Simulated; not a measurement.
Reactions of CH₆BNO, SMILES `BNCO`.

Calculated with an electronic-structure code (gas phase, PBE0-D4/def2-TZVP geometries, no zero-point term in ΔE). CCSD(T)/CBS is the MP2 limit (def2-TZVPP, def2-QZVPP) plus CCSD(T) − MP2 in def2-TZVPP, frozen cores. This one scheme is used for every species. def2 core potentials past Kr. For Se, Sn, Y outer-core shells are correlated without core-valence functions, which leaves a few kJ/mol of doubt a bond. Scalar relativity is left out up to krypton. Each species was taken in one conformer, which may not be the lowest.

Q: Order these by ΔE at CCSD(T)/CBS, lowest first. (Estimate.)
A. `BNCO` + CH₃OH → `BNCOC` + H₂O
B. `BNCO` + `N[SiH2]N` → `N[SiH2]NCO` + `BN`
C. `BNCO` + `FC[SiH]1[SiH2][Se]1` → `OCNBF` + `C[SiH]1[SiH2][Se]1`
D. `BNCO` + `Cl[CH2][SnH3]` → `OCNBCl` + `[CH3][SnH3]`
E. `BNCO` + `C[O][Y]([CH3])[F]` → `CBNCO` + `[CH3][Y]([OH])[F]`
F. `BNCO` + `[CH3][SnH]([AlH2])[SiH3]` → `[BH2][SnH]([CH3])[SiH3]` + `OC[NH][AlH2]`
G. `BNCO` + `CC(C)CCO` → `OBNCO` + `CCC(C)C`
H. `BNCO` + `CBC` → `CB(C)CO` + `BN`

A: C (-2.51 eV), G (-1.98 eV), D (-1.61 eV), E (-1.03 eV), H (-0.41 eV), A (-0.12 eV), B (+0.06 eV), F (+1.11 eV).

Largest T1 diagnostic: 0.014, for `C[O][Y]([CH3])[F]`.

Wall-clock times of runs on species here: PBE0-D4/def2-TZVP vibrational analysis (12 runs), 0.8 s to 3.9 min each. They ran on 2 to 4 threads of various AMD EPYC and Arm Neoverse processors (where recorded). Some shared hosts; development build.
